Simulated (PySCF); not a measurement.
How do the members of this family differ from one of them?

PySCF, wB97X-D/def2-SVPD, density fitting, gas phase; each molecule at its own PBE0-D3(BJ)/def2-SVP geometry, one conformer. Singlet excitations by full TDDFT with frozen cores and triplets by Tamm–Dancoff TDDFT. 

Reference: `[H]B([H])([H])<-N`, with HOMO energy -9.69 eV, LUMO energy 1.43 eV, lowest singlet excitation 6.86 eV, lowest triplet excitation 6.80 eV, mean polarisability 32.1 au and dipole moment 5.46 D.

Changes against it:

```json
{"molecule": "[H]B([H])([H])<-O(CC)CC", "change": "donor: NH3 to OEt2", "Δ HOMO energy (eV)": "+0.17", "Δ LUMO energy (eV)": "+0.61", "Δ lowest singlet excitation (eV)": "+0.95", "Δ lowest triplet excitation (eV)": "+0.83", "Δ mean polarisability (au)": "+41.9", "Δ dipole moment (D)": "-0.46"}
{"molecule": "[H]B([H])([H])<-[AsH3]", "change": "donor: NH3 to AsH3", "Δ HOMO energy (eV)": "-0.82", "Δ LUMO energy (eV)": "+0.08", "Δ lowest singlet excitation (eV)": "+0.93", "Δ lowest triplet excitation (eV)": "+0.47", "Δ mean polarisability (au)": "+20.7", "Δ dipole moment (D)": "-1.47"}
{"molecule": "[H]B([H])([H])<-[C-]#[O+]", "change": "donor: NH3 to CO", "Δ HOMO energy (eV)": "-1.77", "Δ LUMO energy (eV)": "-1.12", "Δ lowest singlet excitation (eV)": "-0.46", "Δ lowest triplet excitation (eV)": "-0.97", "Δ mean polarisability (au)": "+2.1", "Δ dipole moment (D)": "-4.06"}
{"molecule": "[H]B([H])([H])<-[c-]1n(C)cc[n+]1C", "change": "donor: NH3 to IMe", "Δ HOMO energy (eV)": "+1.27", "Δ LUMO energy (eV)": "+0.54", "Δ lowest singlet excitation (eV)": "-0.72", "Δ lowest triplet excitation (eV)": "-2.08", "Δ mean polarisability (au)": "+61.0", "Δ dipole moment (D)": "+0.86"}
{"molecule": "[H]B([H])([H])<-N(C)C", "change": "donor: NH3 to NHMe2", "Δ HOMO energy (eV)": "+0.09", "Δ LUMO energy (eV)": "+0.37", "Δ lowest singlet excitation (eV)": "+0.44", "Δ lowest triplet excitation (eV)": "+0.44", "Δ mean polarisability (au)": "+22.4", "Δ dipole moment (D)": "-0.24"}
{"molecule": "[H]B([H])([H])<-P(F)(F)F", "change": "donor: NH3 to PF3", "Δ HOMO energy (eV)": "-2.11", "Δ LUMO energy (eV)": "+0.13", "Δ lowest singlet excitation (eV)": "+1.36", "Δ lowest triplet excitation (eV)": "+0.77", "Δ mean polarisability (au)": "+11.4", "Δ dipole moment (D)": "-4.30"}
{"molecule": "[H]B([H])([H])<-NC(C)(C)C", "change": "donor: NH3 to NH2tBu", "Δ HOMO energy (eV)": "+0.21", "Δ LUMO energy (eV)": "+0.21", "Δ lowest singlet excitation (eV)": "+0.28", "Δ lowest triplet excitation (eV)": "+0.28", "Δ mean polarisability (au)": "+45.8", "Δ dipole moment (D)": "+0.04"}
{"molecule": "[H]B([H])([H])<-O(C)C", "change": "donor: NH3 to OMe2", "Δ HOMO energy (eV)": "-0.06", "Δ LUMO energy (eV)": "+0.55", "Δ lowest singlet excitation (eV)": "+0.78", "Δ lowest triplet excitation (eV)": "+0.62", "Δ mean polarisability (au)": "+18.4", "Δ dipole moment (D)": "-0.70"}
{"molecule": "[H]B([H])([H])<-N(C)(C)C", "change": "donor: NH3 to NMe3", "Δ HOMO energy (eV)": "+0.10", "Δ LUMO energy (eV)": "+0.51", "Δ lowest singlet excitation (eV)": "+0.83", "Δ lowest triplet excitation (eV)": "+0.78", "Δ mean polarisability (au)": "+33.2", "Δ dipole moment (D)": "-0.45"}
{"molecule": "[H]B([H])([H])<-NC", "change": "donor: NH3 to NH2Me", "Δ HOMO energy (eV)": "+0.04", "Δ LUMO energy (eV)": "+0.20", "Δ lowest singlet excitation (eV)": "+0.23", "Δ lowest triplet excitation (eV)": "+0.23", "Δ mean polarisability (au)": "+11.2", "Δ dipole moment (D)": "-0.06"}
{"molecule": "[H]B([H])([H])<-O=C(C)C", "change": "donor: NH3 to OCMe2", "Δ HOMO energy (eV)": "+0.18", "Δ LUMO energy (eV)": "-1.50", "Δ lowest singlet excitation (eV)": "-2.13", "Δ lowest triplet excitation (eV)": "-2.39", "Δ mean polarisability (au)": "+29.8", "Δ dipole moment (D)": "+1.04"}
```

Rows whose labels were lost:

```
row  Δ HOMO energy (eV)  Δ LUMO energy (eV)  Δ lowest singlet excitation (eV)  Δ lowest triplet excitation (eV)  Δ mean polarisability (au)  Δ dipole moment (D)
  P               -0.77               +0.30                             +1.18                             +0.74                       +15.6                -1.32
  Q               +0.21               -0.12                             -0.87                             -1.44                       +22.4                +2.06
  R               +0.25               +0.50                             +0.67                             +0.59                       +36.8                +0.25
```

**Question.** Which row belongs to which of `[H]B([H])([H])<-O1CCCC1` (donor: NH3 to THF), `[H]B([H])([H])<-P` (donor: NH3 to PH3) and `[H]B([H])([H])<-N#CC` (donor: NH3 to NCMe)?

**Answer.** P = `[H]B([H])([H])<-P`, Q = `[H]B([H])([H])<-N#CC` and R = `[H]B([H])([H])<-O1CCCC1`. P and Q are told apart most clearly by the dipole moment (-1.32 against +2.06 D); P and R are told apart most clearly by the mean polarisability (+15.6 against +36.8 au); Q and R are told apart most clearly by the lowest triplet excitation (-1.44 against +0.59 eV); P comes close to the labelled row of `[H]B([H])([H])<-[AsH3]` in every column; R comes close to the labelled row of `[H]B([H])([H])<-N(C)(C)C` in every column.

**Question.** Which row has the smallest HOMO–LUMO gap and which the largest, and does the HOMO or the LUMO shift more there?

**Answer.** Smallest, counted from the reference: `[H]B([H])([H])<-O=C(C)C`, -1.68 eV (HOMO +0.18, LUMO -1.50), the larger shift being that of the LUMO. Largest: `[H]B([H])([H])<-P(F)(F)F`, +2.24 eV (HOMO -2.11, LUMO +0.13), the larger shift being that of the HOMO.

**Question.** Fit a straight line for the change of the HOMO energy against that of the dipole moment over the labelled rows, and test it on P, Q and R.

**Answer.** Over the 11 labelled rows the slope is 0.521 eV/D, the intercept +0.22 eV, r = 0.95 and the standard error 0.31 eV. P: predicted -0.47, computed -0.77 eV; Q: predicted +1.29, computed +0.21 eV; R: predicted +0.35, computed +0.25 eV. The mean miss is 0.49 eV, against 0.49 eV for guessing the labelled rows' mean: the line is of no use for them.

Run times: 15 timed runs behind this (TDDFT wB97X-D/def2-SVPD; inputs of 6 to 20 atoms) took 2.5 s to 2.3 min of wall time each (median 45 s), on one thread of AMD EPYC (where recorded). Some hosts were shared, so the times are rough.
